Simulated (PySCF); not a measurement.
Computed structure and properties of [Sm(MeCN)]3+

System: [Sm(MeCN)]3+ (singlet in the valence; each metal's 4f electrons, 5 of them, lie in its core potential, out of spins and levels); start: template (C3v). Method: PySCF 2.14.0, RKS PBE0, Sm lcecp-1-SVP with ECP51, N def2-SVP, C def2-SVP, H def2-SVP; non-relativistic Hamiltonian with scalar-relativistic core potentials where named; density fitting; no spin-orbit coupling.

Input of the relaxation:

```python
mol = gto.M(atom='''
Sm     0.00001     0.00000    -0.82565
N     -0.00003    -0.00000     1.73185
C     -0.00005    -0.00000     2.89185
C     -0.00007    -0.00000     4.35185
H     -1.02775     0.00001     4.71514
H      0.51376    -0.89000     4.71516
H      0.51377     0.88999     4.71516''',
    basis={'Sm': 'lcecp-1-SVP', 'N': 'def2-SVP', 'C': 'def2-SVP', 'H': 'def2-SVP'},
    ecp={'Sm': 'lcecp-1-SVP'},
    charge=3, spin=0)
mf = dft.RKS(mol, xc='PBE0')
mf.grids.atom_grid = (50, 194)  # f atoms: unpruned, at least (60, 302)
mf = mf.density_fit()  # fitting sets: Sm AutoAux, N def2-universal-JKFIT, C def2-universal-JKFIT, H def2-universal-JKFIT
mf.conv_tol = 1e-08; mf.max_cycle = 55
mf.kernel(dm0)  # dm0: converged density of the start geometry
# quasi-Newton relaxation in Cartesian coordinates to a largest gradient under 0.00045 Eh/bohr, steps kept in the point group
```

Run from Python with OMP_NUM_THREADS=2; the lines above give its settings. Where DIIS fails, smearing, a level shift and second-order steps follow.
It took 18 s on 2 threads of Arm Neoverse V1, on a shared host, from the converged density of the start.

Course of the relaxation:

```json
{"step": "0", "energy above end (eV)": "0.7793", "largest force component within the symmetry (eV/Å)": "4.652"}
{"step": "1", "energy above end (eV)": "0.3628", "largest force component within the symmetry (eV/Å)": "2.434"}
{"step": "2", "energy above end (eV)": "0.0468", "largest force component within the symmetry (eV/Å)": "2.079"}
{"step": "3", "energy above end (eV)": "0.0079", "largest force component within the symmetry (eV/Å)": "0.445"}
{"step": "4", "energy above end (eV)": "0.0003", "largest force component within the symmetry (eV/Å)": "0.076"}
{"step": "5", "energy above end (eV)": "0.0000", "largest force component within the symmetry (eV/Å)": "0.009"}
{"step": "6", "energy above end (eV)": "0.0000", "largest force component within the symmetry (eV/Å)": "0.002"}
```

Relaxed geometry (C3v):

```xyz
7

Sm    0.0000    0.0000   -0.4958
N     0.0000    0.0000    1.6844
C    -0.0001    0.0000    2.8724
C    -0.0001    0.0000    4.2728
H    -1.0493    0.0000    4.6539
H     0.5245   -0.9086    4.6539
H     0.5245    0.9086    4.6539
```

```csv
contact,Å
Sm1–N2 (MeCN),2.180
```

On the finer grid (75, 302):

```yaml
HOMO: -24.09 eV
LUMO: -18.48 eV
Dipole_about_the_centre_of_mass: 5.29 D
Set_of_Mulliken_populations_of_Sm1_outside_the_core_potential: s 2.06, p 6.04, d 0.50, f 0.03
D3_BJ_dispersion_energy_not_in_the_energies: -0.154 eV
```

| atom | Mulliken (e) | Löwdin (e) | spin (e) |
| --- | --- | --- | --- |
| Sm1 | 2.36 | 2.24 | 0.00 |
| N2 | -0.23 | -0.14 | 0.00 |
| C3 | 0.16 | 0.41 | 0.00 |
| C4 | -0.04 | -0.02 | 0.00 |
| H5 | 0.25 | 0.17 | 0.00 |
| H6 | 0.25 | 0.17 | 0.00 |
| H7 | 0.25 | 0.17 | 0.00 |

The 4f levels lie in the core potential and are missing. Their spin isn't counted.

A rough frequency check found all modes real, so this is a minimum.

Taking off one MeCN (charge 0, singlet; the rest: singlet) in vacuum, both parts rigid, costs 7.27 eV; the small basis without counterpoise inflates it. Parting with an electron moved from the ligand to the metal can be far cheaper, even downhill.

Rigid scan of MeCN along the line from its metal:

(distance to N2 (Å), energy (eV)): (1.88, 1.125), (1.98, 0.433), (2.08, 0.094), (2.18, 0.000), (2.28, 0.072), (2.38, 0.252), (2.58, 0.790)

One start shape was tried, so this needn't be the lowest isomer.

An lcecp potential fixes the number of 4f electrons, so in runs with it no electron can move into or out of that shell.
